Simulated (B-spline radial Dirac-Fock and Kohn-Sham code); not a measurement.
# Ionisation of each subshell: Fm⁶⁺

System: fermium as Fm⁶⁺, 1s2 2s2 2p6 3s2 3p6 3d10 4s2 4p6 4d10 4f14 5s2 5p6 5d10 5f8 6s2 6p6; nuclear rms radius 5.8852 fm (A = 257).

Input file task.json (cfg lists n, l and occupation; rrms is the nuclear radius in fm):

```json
{"items": [{
  "Z": 100,
  "q": 6,
  "cfg": [[1, 0, 2], [2, 0, 2], [2, 1, 6], [3, 0, 2], [3, 1, 6], [3, 2, 10], [4, 0, 2], [4, 1, 6], [4, 2, 10], [4, 3, 14], [5, 0, 2], [5, 1, 6], [5, 2, 10], [5, 3, 8], [6, 0, 2], [6, 1, 6]],
  "A": 257,
  "rrms": 5.8852,
  "do": ["binding"]
}]}
```

Run with: `python xray_run.py task.json out`

Calculated with a radial atomic solver, using Dirac-Fock ΔSCF + Breit + QED. No correlation. Energies are counted from the vacuum level.

All terms are in eV, carry their sign (relaxation lowers the binding energy) and add up to the binding energy; ⟨r⟩ is the mean radius of the orbital in the initial state.

| subshell | −ε (Koopmans) | relaxation | Breit | QED | binding energy | ⟨r⟩ (bohr) |
| --- | --- | --- | --- | --- | --- | --- |
| K | 143121.1 | -111.66 | -645.30 | -346.16 | 142018.0 | 0.012 |
| L1 | 27895.4 | -66.07 | -83.86 | -60.62 | 27684.9 | 0.049 |
| L2 | 26960.3 | -72.63 | -139.10 | -7.46 | 26741.1 | 0.040 |
| L3 | 21108.8 | -64.59 | -68.81 | -8.50 | 20966.9 | 0.051 |
| M1 | 7385.4 | -37.26 | -17.21 | -14.18 | 7316.8 | 0.129 |
| M2 | 6957.1 | -39.12 | -28.87 | -2.18 | 6886.9 | 0.121 |
| M3 | 5567.4 | -34.70 | -13.33 | -2.37 | 5517.0 | 0.141 |
| M4 | 4906.4 | -38.77 | -12.33 | 0.92 | 4856.2 | 0.121 |
| M5 | 4641.3 | -37.39 | -8.18 | 0.29 | 4596.0 | 0.127 |
| N1 | 2085.5 | -17.33 | -4.16 | -3.88 | 2060.1 | 0.279 |
| N2 | 1885.8 | -17.61 | -7.10 | -0.50 | 1860.6 | 0.276 |
| N3 | 1504.1 | -15.31 | -2.78 | -0.58 | 1485.5 | 0.314 |
| N4 | 1190.3 | -15.79 | -2.21 | 0.28 | 1172.6 | 0.307 |
| N5 | 1122.2 | -15.15 | -1.17 | 0.12 | 1106.0 | 0.318 |
| N6 | 708.6 | -16.40 | -0.20 | 0.28 | 692.3 | 0.302 |
| N7 | 689.9 | -16.04 | 0.27 | 0.21 | 674.4 | 0.307 |
| O1 | 565.4 | -6.62 | -0.99 | -1.02 | 556.8 | 0.570 |
| O2 | 480.6 | -6.36 | -1.66 | -0.10 | 472.5 | 0.587 |
| O3 | 381.9 | -5.15 | -0.53 | -0.12 | 376.1 | 0.663 |
| O4 | 254.4 | -4.49 | -0.31 | 0.09 | 249.7 | 0.723 |
| O5 | 239.3 | -4.16 | -0.09 | 0.05 | 235.1 | 0.749 |
| O6,7 | 97.93 | -2.54 | 0.14 | 0.05 | 95.58 | 0.969 |
| P1 | 152.4 | -1.09 | -0.21 | -0.23 | 150.8 | 1.205 |
| P2 | 122.0 | -0.97 | -0.33 | -0.02 | 120.7 | 1.295 |
| P3 | 101.4 | -0.62 | -0.09 | -0.02 | 100.7 | 1.480 |

For the deepest level, K (1s), the Breit terms make up -0.454 % of the binding energy, QED -0.244 % and orbital relaxation -0.079 %.

Spin-orbit splittings: 2p 5774.3 eV, 3p 1369.9 eV, 3d 260.2 eV, 4p 375.1 eV, 4d 66.63 eV, 4f 17.93 eV, 5p 96.36 eV, 5d 14.67 eV.

Going to the tabulated ground configuration of the next ion removes an electron from O6,7 (5f), computed at 95.58 eV. NIST lists 93 ± 2 eV as the ionisation energy of this species (theoretical), -2.58 eV from the computed value. Where a p, d or f shell is open in either ion the computed value averages over both j values and all terms, while the table refers to the lowest levels; that difference holds spin-orbit splitting (largest in heavy or highly charged ions), term energies where several electrons share open shells, and correlation, and it can reach 10 % or more.
